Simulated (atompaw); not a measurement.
Building the PAW (atompaw) potential for N (Z = 7) (PBE, scalar-relativistic).

- Element: nitrogen (N)
- Generator: atompaw 4.2.0.5
- Type: PAW
- Functional: PBE
- Relativity: scalar-relativistic
- Frozen core: [He]
- Valence charge: 5
- Reference configuration: 2s2 2p3
- Partial waves: 2s (bound): rc 1.30 bohr; 2s channel at -0.65 Ry: rc 0.70 bohr; 2p (bound): rc 1.30 bohr; 2p channel at 0.6 Ry: rc 1.30 bohr
- Local potential: troulliermartins scheme with l = 2 at -0.5 Ry, radius 1.00 bohr
- Core correction: smooth core density matched at 1.30 bohr
- Augmentation charge: gaussian compensation charge, radius 0.95 bohr; PAW radius 1.30 bohr; waves and projectors: custom rrkj vanderbiltortho

Results:

```
Cutoffs needed                                           : 40 Ry and 50 Ry (the cutoffs (Ry, on a coarse ladder) from which the occupation-weighted sum of valence levels, in a spherical-Bessel basis at the reference potential, stays within 10 and 1 mRy of its value at 400 Ry)
Ghost test                                               : no extra level below or beside the all-electron valence levels (s, p, d, f tested) (spherical-Bessel basis up to 400 Ry, 20 bohr box)
Lowest eigenvalue of the overlap operator                : 0.01 (s channel)
Overlap eigenvalues printed by atompaw (projector basis) : 0.0156, 0.56, 45.3, 7.62e+04
Warning                                                  : the pseudo core plus compensation charge is negative at some radii, so no UPF file was written
Share of each valence orbital outside the PAW sphere     : 2s 44 %, 2p 50 %
```

Generation and tests took about 1.7 s on one core of a shared server CPU.
